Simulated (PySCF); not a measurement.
Isomers of C5H8Cl2Si, mass 165.977 u with the commonest isotopes. Computed with wB97X-D/def2-SVPD in PySCF (dipole) on a GFN2-xTB geometry, gas phase. One conformer each, none proved a minimum here; rigid rotors.

Question: Order these by rotational constant C, largest first.
A. `[Cl:1][CH:2]([Cl:3])[C:4]1=[CH:5][SiH2:6][CH2:7][CH2:8]1` with Cl1–C2–C4–C5 122°, C4–C5–Si6–C7 -9°, C5–Si6–C7–C8 16°, Si6–C7–C8–C4 -19°, C2–C4–C8–C7 -167°
B. `Cl[C@@H]1[C@H]2C[SiH2][C@]1(Cl)C2`
C. `[CH3:1][CH2:2][C:3]#[C:4][SiH2:5][CH:6]([Cl:7])[Cl:8]` with C4–Si5–C6–Cl7 -59°
D. `[CH3:1][SiH2:2][C@@H:3]1[C:4]([Cl:5])=[CH:6][C@@H:7]1[Cl:8]` with C1–Si2–C3–C4 31°
E. `[Cl:1][C:2]1=[CH:3][SiH2:4][CH2:5][C@@H:6]([Cl:7])[CH2:8]1` with C2–C3–Si4–C5 5°, C3–Si4–C5–C6 -35°, Si4–C5–C6–Cl7 -57°, C5–C6–C8–C2 -59°
F. `[Cl:1][CH:2]([Cl:3])[SiH2:4][C:5]1=[CH:6][CH2:7][CH2:8]1` with Cl1–C2–Si4–C5 59°, C2–Si4–C5–C6 -166°
G. `[CH2:1]=[C:2]=[C:3]([SiH2:4][CH3:5])[CH:6]([Cl:7])[Cl:8]` with C2–C3–Si4–C5 24°, C2–C3–C6–Cl7 -7°
H. `[SiH3:1][CH2:2][C@@:3]1([Cl:4])[C@@H:5]2[C@@H:6]([Cl:7])[C@H:8]12` with Si1–C2–C3–Cl4 -56°

Answer: B (811.3 MHz), F (747.5 MHz), E (722.7 MHz), D (697.7 MHz), A (622.7 MHz), G (598.8 MHz), H (528.3 MHz), C (436.3 MHz).

Question: Order these by out-of-plane moment Σ m c² = (Ia + Ib − Ic)/2, largest first.
A. `[Cl:1][CH:2]([Cl:3])[C:4]1=[CH:5][SiH2:6][CH2:7][CH2:8]1` with Cl1–C2–C4–C5 122°, C4–C5–Si6–C7 -9°, C5–Si6–C7–C8 16°, Si6–C7–C8–C4 -19°, C2–C4–C8–C7 -167°
B. `[CH3:1][CH2:2][C:3]#[C:4][SiH2:5][CH:6]([Cl:7])[Cl:8]` with C4–Si5–C6–Cl7 -59°
C. `[CH3:1][SiH2:2][C@@H:3]1[C:4]([Cl:5])=[CH:6][C@@H:7]1[Cl:8]` with C1–Si2–C3–C4 31°
D. `[SiH3:1][CH2:2][C@@:3]1([Cl:4])[C@@H:5]2[C@@H:6]([Cl:7])[C@H:8]12` with Si1–C2–C3–Cl4 -56°
E. `[Cl:1][CH:2]([Cl:3])[SiH2:4][C:5]1=[CH:6][CH2:7][CH2:8]1` with Cl1–C2–Si4–C5 59°, C2–Si4–C5–C6 -166°
F. `[CH2:1]=[C:2]=[C:3]([SiH2:4][CH3:5])[CH:6]([Cl:7])[Cl:8]` with C2–C3–Si4–C5 24°, C2–C3–C6–Cl7 -7°
G. `Cl[C@@H]1[C@H]2C[SiH2][C@]1(Cl)C2`
H. `[Cl:1][C:2]1=[CH:3][SiH2:4][CH2:5][C@@H:6]([Cl:7])[CH2:8]1` with C2–C3–Si4–C5 5°, C3–Si4–C5–C6 -35°, Si4–C5–C6–Cl7 -57°, C5–C6–C8–C2 -59°

Answer: E (143.54 u·Å²), A (86.29 u·Å²), H (79.37 u·Å²), C (69.65 u·Å²), G (57.53 u·Å²), D (45.78 u·Å²), F (44.59 u·Å²), B (27.75 u·Å²).

Question: Order these by rotational constant B, largest first.
A. `[CH3:1][CH2:2][C:3]#[C:4][SiH2:5][CH:6]([Cl:7])[Cl:8]` with C4–Si5–C6–Cl7 -59°
B. `[CH2:1]=[C:2]=[C:3]([SiH2:4][CH3:5])[CH:6]([Cl:7])[Cl:8]` with C2–C3–Si4–C5 24°, C2–C3–C6–Cl7 -7°
C. `Cl[C@@H]1[C@H]2C[SiH2][C@]1(Cl)C2`
D. `[CH3:1][SiH2:2][C@@H:3]1[C:4]([Cl:5])=[CH:6][C@@H:7]1[Cl:8]` with C1–Si2–C3–C4 31°
E. `[Cl:1][CH:2]([Cl:3])[C:4]1=[CH:5][SiH2:6][CH2:7][CH2:8]1` with Cl1–C2–C4–C5 122°, C4–C5–Si6–C7 -9°, C5–Si6–C7–C8 16°, Si6–C7–C8–C4 -19°, C2–C4–C8–C7 -167°
F. `[Cl:1][CH:2]([Cl:3])[SiH2:4][C:5]1=[CH:6][CH2:7][CH2:8]1` with Cl1–C2–Si4–C5 59°, C2–Si4–C5–C6 -166°
G. `[Cl:1][C:2]1=[CH:3][SiH2:4][CH2:5][C@@H:6]([Cl:7])[CH2:8]1` with C2–C3–Si4–C5 5°, C3–Si4–C5–C6 -35°, Si4–C5–C6–Cl7 -57°, C5–C6–C8–C2 -59°
H. `[SiH3:1][CH2:2][C@@:3]1([Cl:4])[C@@H:5]2[C@@H:6]([Cl:7])[C@H:8]12` with Si1–C2–C3–Cl4 -56°

Answer: C (1196 MHz), D (913.6 MHz), G (895.5 MHz), B (845.6 MHz), F (762.2 MHz), E (679.8 MHz), H (589.6 MHz), A (511.3 MHz).

| SMILES | point group | Ia (u·Å²) | Ib (u·Å²) | Ic (u·Å²) | κ | μa (D) | μb (D) | μc (D) |
| --- | --- | --- | --- | --- | --- | --- | --- | --- |
| ClC(Cl)[SiH2]C1=CCC1 | C1 | 300.16 | 663.04 | 676.13 | -0.97 | 1.26 | 0.41 | 1.12 |
| C[SiH2][C@@H]1C(Cl)=C[C@@H]1Cl | C1 | 310.46 | 553.19 | 724.36 | -0.54 | 0.40 | 0.61 | 0.46 |
| ClC1=C[SiH2]C[C@@H](Cl)C1 | C1 | 293.69 | 564.35 | 699.31 | -0.65 | 1.16 | 0.63 | 2.15 |
| ClC(Cl)C1=C[SiH2]CC1 | C1 | 240.81 | 743.40 | 811.64 | -0.92 | 1.71 | 0.04 | 0.44 |
| [SiH3]C[C@@]1(Cl)[C@@H]2[C@@H](Cl)[C@@H]21 | C1 | 190.97 | 857.13 | 956.55 | -0.94 | 0.94 | 1.79 | 1.03 |
| C=C=C([SiH2]C)C(Cl)Cl | C1 | 335.54 | 597.64 | 844.00 | -0.46 | 2.49 | 1.00 | 0.53 |
| Cl[C@@H]1[C@H]2C[SiH2][C@]1(Cl)C2 | C1 | 315.51 | 422.49 | 622.94 | -0.03 | 3.19 | 1.84 | 0.16 |
| CCC#C[SiH2]C(Cl)Cl | C1 | 225.53 | 988.39 | 1158.42 | -0.92 | 3.05 | 0.75 | 0.77 |

Time and hardware: 8 timed runs behind this (TDDFT wB97X-D/def2-SVPD; inputs of 16 atoms) took 43 s to 2.2 min of wall time each (median 97 s), on one thread of various AMD EPYC and Arm Neoverse processors. The hosts were shared, so the times are rough.
